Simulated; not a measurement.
Someone meant to run CCSD/STO-3G on C4H7, charge -1, singlet, at a GFN2-xTB geometry (a gas-phase anion, which may not be bound at this level).

The input:
Input:
```yaml
crystal:
  periodic: [false, false, false]
  atoms:
    - {symbol: C, position_ang: [0.00517132, 1.09925244, -0.34269289]}
    - {symbol: C, position_ang: [-0.00709196, -1.01871233, -0.00830742]}
    - {symbol: C, position_ang: [-1.07652487, 0.07011928, 0.08516265]}
    - {symbol: C, position_ang: [1.07848492, 0.05524076, 0.06995662]}
    - {symbol: H, position_ang: [0.01625217, 1.98354431, 0.36244730]}
    - {symbol: H, position_ang: [-0.01744288, -1.52642944, -0.97846478]}
    - {symbol: H, position_ang: [-0.00686701, -1.79084704, 0.77907723]}
    - {symbol: H, position_ang: [-1.49140270, 0.13217959, 1.11834808]}
    - {symbol: H, position_ang: [-1.94429847, -0.05926635, -0.58796451]}
    - {symbol: H, position_ang: [1.50871792, 0.11146630, 1.09717884]}
    - {symbol: H, position_ang: [1.93480455, -0.08604828, -0.61533597]}
basis:
  gaussian:
  orbitals: STO-3G
total_charge: -1
magnetization: {spin_polarized: false}
correlation: {method: ccsd}
```

Output, abridged:

```
Error: YAML parse error: error: line 16 column 11: `gaussian:` is empty; name the basis at `orbitals`, or remove the key
  --> <input>:16:11
   |
14 |     - {symbol: H, position_ang: [1.93480455, -0.08604828, -0.61533597]}
15 | basis:
16 |   gaussian:
   |           ^ `gaussian:` is empty; name the basis at `orbitals`, or remove the key
17 |   orbitals: STO-3G
18 | total_charge: -1
   |
```

Question: Diagnose this run.

Answer: The block under gaussian lost its indent. The program stops before any SCF cycle: `Error: YAML parse error: error: line 16 column 11: 'gaussian:' is empty; name the basis at 'orbitals', or remove the key`. Mend: indent orbitals under gaussian.
```diff
   gaussian:
-  orbitals: STO-3G
+    orbitals: STO-3G
 total_charge: -1
```
The mended run converges to -153.66941 Eh.
